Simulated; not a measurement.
Reactions of BFH$_{5}$NSi, SMILES `NB(F)[SiH3]`.

Isolated molecules relaxed with PBE0-D4/def2-TZVP; ΔE leaves out vibrations. CCSD(T)/CBS is the MP2 limit (def2-TZVPP, def2-QZVPP) plus CCSD(T) − MP2 in def2-TZVPP, frozen cores. This one scheme is used for every species. Elements past krypton have def2 core potentials. For Ge, Sb, Se outer-core shells are correlated without core-valence functions, which leaves a few kJ/mol of doubt a bond. Scalar relativity is left out up to krypton. Each species was taken in one conformer, which may not be the lowest.

Problem. Order these by ΔE at CCSD(T)/CBS, lowest first. (An estimate is asked.)
A. `NB(F)[SiH3]` + `C[Si](C)(F)F` → `FB(F)[SiH3]` + `C[Si](C)(N)F`
B. `NB(F)[SiH3]` + `CS[SiH](F)S` → `NB(F)S` + `CS[SiH](F)[SiH3]`
C. `NB(F)[SiH3]` + `[CH3][Al]([OH])[SeH]` → `FB([SiH3])[SeH]` + `[CH3][Al]([NH2])[OH]`
D. `NB(F)[SiH3]` + `OBC(F)S` → `OBB(F)[SiH3]` + `NC(F)S`
E. `NB(F)[SiH3]` + `[OH][GeH3]` → `[SiH3][O][GeH3]` + `NBF`
F. `NB(F)[SiH3]` + `N[CH2][GeH3]` → `N[B]([SiH3])[GeH3]` + `NCF`
G. `NB(F)[SiH3]` + `C[O][SbH][F]` → `NB(F)F` + `C[O][SbH][SiH3]`
H. `NB(F)[SiH3]` + `C=C[Si](N)(O)[SiH3]` → `C=C[Si](N)([SiH3])[SiH3]` + `NB(O)F`

Solution. E (-124.4 kJ/mol), G (-116.1 kJ/mol), H (-25.0 kJ/mol), B (-5.4 kJ/mol), A (+67.5 kJ/mol), C (+91.3 kJ/mol), F (+145.7 kJ/mol), D (+229.4 kJ/mol).

Largest T1 diagnostic: 0.015, for `OBB(F)[SiH3]`.

Wall times of runs on species here (6 to 17 atoms): PBE0-D4/def2-TZVPP single point (25 runs), 0.4 to 8 s each on 2 to 4 threads, plus one NVIDIA H100 GPU for 2 of the runs; PBE0-D4/def2-TZVP vibrational analysis (18 runs), 11 s to 2.7 min each on 2 to 4 threads. They ran on various AMD EPYC, Arm Neoverse and Intel Xeon processors (where recorded). Some hosts and some GPUs were shared, and the program was a development build.
